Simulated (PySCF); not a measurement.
C7H16BNO.
SMILES with atom numbers: `[CH3:1][C:2](=[O:3])[C@H:4]1[CH2:5][BH2-:6][N+:7]([CH3:8])([CH3:9])[CH2:10]1`

Cartesian coordinates in Å at the PBE0-D3(BJ)/def2-SVP level; atoms count from 1:
```
atom  x, y, z in Å
C1     3.5628    0.0535   -0.2273
C2     2.3164    0.0176    0.6200
O3     2.3177   -0.4432    1.7382
C4     1.0631    0.5858   -0.0171
C5     0.5002   -0.3519   -1.1280
B6    -1.0553   -0.6253   -0.7187
N7    -1.3351    0.6481    0.2912
C8    -2.4485    0.3915    1.2103
C9    -1.6055    1.8630   -0.4914
C10   -0.0460    0.7597    1.0109
H11    3.3583   -0.2911   -1.2513
H12    4.3465   -0.5591    0.2347
H13    3.9163    1.0952   -0.3002
H14    1.3435    1.5578   -0.4580
H15    0.6367    0.1125   -2.1176
H16    1.0536   -1.3041   -1.1556
H17   -1.8927   -0.5743   -1.6121
H18   -1.1918   -1.6156   -0.0078
H19   -2.6052    1.2500    1.8833
H20   -3.3598    0.2109    0.6256
H21   -2.2243   -0.5071    1.7967
H22   -1.6556    2.7448    0.1677
H23   -0.8138    2.0062   -1.2359
H24   -2.5573    1.7407   -1.0220
H25    0.0137   -0.0701    1.7282
H26    0.0033    1.7060    1.5751
```

Probes without a nucleus sit at each ring's centroid and 1 Å off its mean plane on both sides; NICS is minus the shielding there, NICSzz its component along the normal. Level: GIAO HF/pcSseg-1 (PySCF, non-relativistic, gas phase) on the PBE0-D3(BJ)/def2-SVP geometry, one conformer.

Ring bond lengths (Å): C4–C5 1.559, C5–B6 1.632, B6–N7 1.649, N7–C10 1.481, C10–C4 1.522.

Give the NICS values of each ring in ppm.

```csv
ring,type,NICS(0),"NICS(1), two faces","NICS(1)zz, two faces",rms pucker (Å),"centre to ring atoms, mean (Å)"
C4–C5–B6–N7–C10,5-membered ring with B and N; formal bonds all single,-6.5,-4.3 / -3.2,-5.5 / -1.7,0.19,1.31
```

What can be read from them?

- C4–C5–B6–N7–C10: mean NICS(1)zz -3.6 ppm, shielded. C4, C5, B6, N7, C10 have four or more neighbours, so the value isn't read as a sign of a π ring current. The two faces differ by 3.8 ppm, so no symmetry operation interchanges them.

List the ring angles.

- C4–C5–B6–N7–C10: C4 106.7°, C5 105.4°, B6 100.7°, N7 102.0°, C10 107.3°; sum 522.2° against 540° for a flat convex ring.

How do the values depend on the level or the medium?

```
             level  NICS(0), C4–C5–B6–N7–C10  mean NICS(1)zz, C4–C5–B6–N7–C10
  HF/pcSseg-1, gas                      -6.5                             -3.6
PBE0/pcSseg-1, gas                      -6.2                             -3.3
```

The geometry is the same throughout.

Time: 61 s of wall time; peak memory 1.2 GiB. Hardware: Arm Neoverse N1, one thread, shared host. This is the whole shielding run at HF/pcSseg-1, SCF included.
